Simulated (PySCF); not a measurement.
NO (SMILES [N]=O), doublet, geometry from GFN2-xTB; PySCF with PBE/6-31G*, TDA.

Starting point, a job that works:

The PySCF input:
```python
from pyscf import gto, scf, dft, tdscf

mol = gto.Mole()
mol.atom = '''
    N    -0.00000000   -0.00000000   -0.61623737
    O     0.00000000    0.00000000    0.53920770
'''
mol.basis = '6-31g*'
mol.spin = 1
mol.verbose = 4
mol.build()

mf = dft.UKS(mol)
mf.xc = 'pbe'
mf.kernel()
td = mf.TDA()
td.nstates = 5
td.kernel()
td.analyze()
```

It converges to -129.75525 Eh.

Edit:
```diff
 mf.xc = 'pbe'
+mf.max_cycle = 2
 mf.kernel()
```

Q: Predict the outcome of the edited job.

A: The response ran on an unconverged SCF. The run doesn't converge: `WARN: Ground state SCF is not converged`.

Edit:
```diff
 '''
-mol.basis = '6-31g*'
+mol.basis = 'sto-3g'
 mol.spin = 1
```

Q: Predict the outcome of the edited job.

A: A minimal basis was used for excited states. The run ends without an error and gives excitation energies of 0.04, 6.27, 7.44, 7.66, 8.59 eV, where the 6-31G* input gives 0.13, 6.42, 7.07, 7.31, 8.60 eV. In both runs the lowest root is not a real excitation: it is the other component of the degenerate ²Π ground state, which should lie at zero without spin–orbit coupling. The UKS reference breaks that degeneracy by occupying just one of the two π* orbitals.

Edit:
```diff
 td.nstates = 5
+td.analyze()
 td.kernel()
-td.analyze()
```

Q: What happens when this is run?

A: td.analyze() was called ahead of td.kernel(). The run stops with an error: `TypeError: unsupported operand type(s) for *: 'NoneType' and 'float'`.
